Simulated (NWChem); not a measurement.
System: GaH₄OCl; SMILES of its parts O.[GaH2][Cl]

Input file for NWChem:

```
start job
memory heap 200 mb stack 900 mb global 1100 mb
geometry units angstroms noautoz
  Ga     0.598960    -0.476943     0.049544
  H      1.084407    -1.012366    -1.341160
  H      1.269375    -0.638082     1.448098
  Cl    -0.696834     1.320940    -0.114828
  O     -1.209908    -1.607446     0.249906
  H     -1.823663    -0.850506     0.225173
  H     -1.414260    -2.137619    -0.531998
end
basis spherical
  * library def2-svpd
end
dft
  xc r2scan
  iterations 200
end
task dft gradient
```

NWChem printed, in part:

```
             Northwest Computational Chemistry Package (NWChem) 7.3.0
             --------------------------------------------------------

 C1  symmetry detected

                             Geometry "geometry" -> ""
                             -------------------------

 Output coordinates in angstroms (scale by  1.889725989 to convert to a.u.)

  No.       Tag          Charge          X              Y              Z
 ---- ---------------- ---------- -------------- -------------- --------------
    1 Ga                  31.0000     0.53186471    -0.50538801     0.00507908
    2 H                    1.0000     0.89060447    -1.03791920    -1.42464485
    3 H                    1.0000     1.05558078    -0.99294794     1.39049676
    4 Cl                  17.0000    -0.13612440     1.61410734     0.00140201
    5 O                    8.0000    -1.54493123    -1.02842964     0.06450537
    6 H                    1.0000    -1.89297324    -0.11881690     0.10617682
    7 H                    1.0000    -1.86745341    -1.39567521    -0.76935742

 Effective nuclear repulsion energy (a.u.)     269.2284509085

                                 NWChem DFT Module
                                 -----------------

 Summary of "ao basis" -> "ao basis" (spherical)
 ------------------------------------------------------------------------------
       Tag                 Description            Shells   Functions and Types
 ---------------- ------------------------------  ------  ---------------------
 Ga                        def2-svpd                14       38   6s4p4d
 H                         def2-svpd                 4        8   2s2p
 Cl                        def2-svpd                11       27   5s4p2d
 O                         def2-svpd                 9       23   4s3p2d

            General Information
            -------------------
          SCF calculation type: DFT
          Wavefunction type:  closed shell.
          No. of atoms     :     7
          No. of electrons :    60
           Alpha electrons :    30
            Beta electrons :    30
          Charge           :     0
          Spin multiplicity:     1
          Use of symmetry is: off; symmetry adaption is: off
          Maximum number of iterations: 200
          AO basis - number of functions:   120
                     number of shells:    50
          Convergence on energy requested:  1.00D-06
          Convergence on density requested:  1.00D-05
          Convergence on gradient requested:  5.00D-04

              XC Information
              --------------
                      r^2SCAN Method XC Functional
               r^2SCAN metaGGA Exchange Functional  1.000
                     r^2SCAN Correlation Potential  1.000

             Grid Information
             ----------------
          Grid used for XC integration:  medium
          Radial quadrature: Mura-Knowles
          Angular quadrature: Lebedev.
          Tag              B.-S. Rad. Rad. Pts. Rad. Cut. Ang. Pts.
          ---              ---------- --------- --------- ---------
          Ga                  1.30      112          11.0       590
          H                   0.35       45          12.0       434
          Cl                  1.00       88          12.0       590
          O                   0.60       49          12.0       434
          Grid pruning is: on
          Number of quadrature shells:   429
          Spatial weights used:  Erf1

      Superposition of Atomic Density Guess
      -------------------------------------

 Sum of atomic energies:       -2458.99700261

      Non-variational initial energy
      ------------------------------

 Total energy =   -2459.627896
 1-e energy   =   -3960.830211
 2-e energy   =    1231.973864
 HOMO         =      -0.347507
 LUMO         =       0.019699

   convergence    iter        energy       DeltaE   RMS-Dens  Diis-err
 ---------------- ----- ----------------- --------- --------- ---------
 d= 0,ls=0.0,diis     1  -2462.1833245236 -2.73D+03  1.13D-02  4.59D-01
 d= 0,ls=0.0,diis     2  -2462.1851219590 -1.80D-03  5.58D-03  4.29D-01
 d= 0,ls=0.0,diis     3  -2462.2320804948 -4.70D-02  1.08D-03  4.59D-02
 d= 0,ls=0.0,diis     4  -2462.2362444521 -4.16D-03  4.49D-04  5.74D-03
 d= 0,ls=0.0,diis     5  -2462.2367046026 -4.60D-04  1.45D-04  2.95D-04
  Resetting Diis
 d= 0,ls=0.0,diis     6  -2462.2367390268 -3.44D-05  2.97D-05  1.48D-05
 d= 0,ls=0.0,diis     7  -2462.2367402155 -1.19D-06  1.91D-05  1.75D-06
 d= 0,ls=0.0,diis     8  -2462.2367399989  2.17D-07  1.14D-05  4.56D-06
 d= 0,ls=0.0,diis     9  -2462.2367403663 -3.67D-07  1.03D-06  1.21D-08

         Total DFT energy =    -2462.236740366258
      One electron energy =    -3961.997979633921
           Coulomb energy =     1343.835689170378
    Exchange-Corr. energy =     -113.302900811256
 Nuclear repulsion energy =      269.228450908542

 Numeric. integr. density =       59.999996233079

                       DFT Final Molecular Orbital Analysis
                       ------------------------------------

 Vector   28  Occ=2.000000D+00  E=-3.021564D-01
              MO Center=  3.6D-01,  2.1D-01,  1.6D-01, r^2= 3.6D+00
   Bfn.  Coefficient  Atom+Function         Bfn.  Coefficient  Atom+Function
  ----- ------------  ---------------      ----- ------------  ---------------
    68      0.369967  4 Cl pz                65      0.283968  4 Cl pz
    47      0.258748  3 H  s                 15      0.245604  1 Ga pz
    39     -0.191967  2 H  s                 62      0.166288  4 Cl pz
    48      0.149633  3 H  s                 12     -0.143537  1 Ga pz
    40     -0.137001  2 H  s                 67      0.099825  4 Cl py

 Vector   29  Occ=2.000000D+00  E=-2.832731D-01
              MO Center= -1.9D-01,  1.4D+00, -4.2D-03, r^2= 1.8D+00
   Bfn.  Coefficient  Atom+Function         Bfn.  Coefficient  Atom+Function
  ----- ------------  ---------------      ----- ------------  ---------------
    66      0.568583  4 Cl px                63      0.427737  4 Cl px
    60      0.250020  4 Cl px                67      0.184016  4 Cl py
    64      0.135647  4 Cl py                87      0.113458  5 O  py
    85      0.104065  5 O  s                 69      0.093696  4 Cl px
    86      0.092617  5 O  px                61      0.079678  4 Cl py

 Vector   30  Occ=2.000000D+00  E=-2.593041D-01
              MO Center=  2.9D-01,  5.0D-01, -4.8D-03, r^2= 3.8D+00
   Bfn.  Coefficient  Atom+Function         Bfn.  Coefficient  Atom+Function
  ----- ------------  ---------------      ----- ------------  ---------------
    68      0.485761  4 Cl pz                65      0.365291  4 Cl pz
    47     -0.230481  3 H  s                 39      0.229300  2 H  s
    62      0.212002  4 Cl pz                15     -0.184698  1 Ga pz
    40      0.140880  2 H  s                 48     -0.130564  3 H  s
    18     -0.110300  1 Ga pz                12      0.105156  1 Ga pz

 Vector   31  Occ=0.000000D+00  E=-3.441520D-02
              MO Center= -6.7D-01, -8.8D-01, -3.8D-01, r^2= 6.0D+00
   Bfn.  Coefficient  Atom+Function         Bfn.  Coefficient  Atom+Function
  ----- ------------  ---------------      ----- ------------  ---------------
    16      0.476815  1 Ga px                 6     -0.400116  1 Ga s
    92      0.394426  5 O  px                85     -0.336697  5 O  s
    13      0.297694  1 Ga px                83      0.262991  5 O  s
    84      0.220024  5 O  s                114      0.208887  7 H  s
    94      0.202190  5 O  pz                66     -0.175015  4 Cl px

 Vector   32  Occ=0.000000D+00  E=-3.916108D-03
              MO Center= -6.4D-02, -1.7D-02, -1.3D-01, r^2= 7.0D+00
   Bfn.  Coefficient  Atom+Function         Bfn.  Coefficient  Atom+Function
  ----- ------------  ---------------      ----- ------------  ---------------
     5      0.582816  1 Ga s                 92     -0.420796  5 O  px
     4      0.405796  1 Ga s                 58     -0.278567  4 Cl s
    17      0.276033  1 Ga py                14      0.265602  1 Ga py
    70      0.251586  4 Cl py                67      0.246951  4 Cl py
    57     -0.231249  4 Cl s                 34      0.222939  1 Ga d -2

 Vector   33  Occ=0.000000D+00  E= 1.576331D-02
              MO Center=  6.4D-01, -6.1D-01, -1.4D-01, r^2= 7.8D+00
   Bfn.  Coefficient  Atom+Function         Bfn.  Coefficient  Atom+Function
  ----- ------------  ---------------      ----- ------------  ---------------
     6     -1.912091  1 Ga s                  5      1.760584  1 Ga s
     4      0.769206  1 Ga s                 48     -0.468858  3 H  s
    40     -0.436736  2 H  s                 59      0.438830  4 Cl s
     3     -0.332121  1 Ga s                 17     -0.309070  1 Ga py
    86     -0.209451  5 O  px                67      0.201232  4 Cl py

     Multipole analysis of the density
     ---------------------------------

     L   x y z        total         alpha         beta         nuclear
     -   - - -        -----         -----         ----         -------
     0   0 0 0     -0.000000    -30.000000    -30.000000     60.000000

[...]

                         DFT ENERGY GRADIENTS

    atom               coordinates                        gradient
                 x          y          z           x          y          z
   1 Ga      1.005079  -0.955045   0.009598   -0.004052   0.005183   0.000354
   2 H       1.682998  -1.961383  -2.692188    0.000807  -0.001253  -0.002788
   3 H       1.994758  -1.876400   2.627658    0.001361  -0.001319   0.002647
   4 Cl     -0.257238   3.050221   0.002649    0.000313  -0.003173  -0.000056
   5 O      -2.919497  -1.943450   0.121897    0.000213   0.000178  -0.000379
   6 H      -3.577201  -0.224531   0.200645    0.001130  -0.000586  -0.000706
   7 H      -3.528975  -2.637444  -1.453875    0.000227   0.000971   0.000928
```

Level: r2SCAN/def2-SVPD. All runs use the structure optimised with PBE0/def2-SVP.
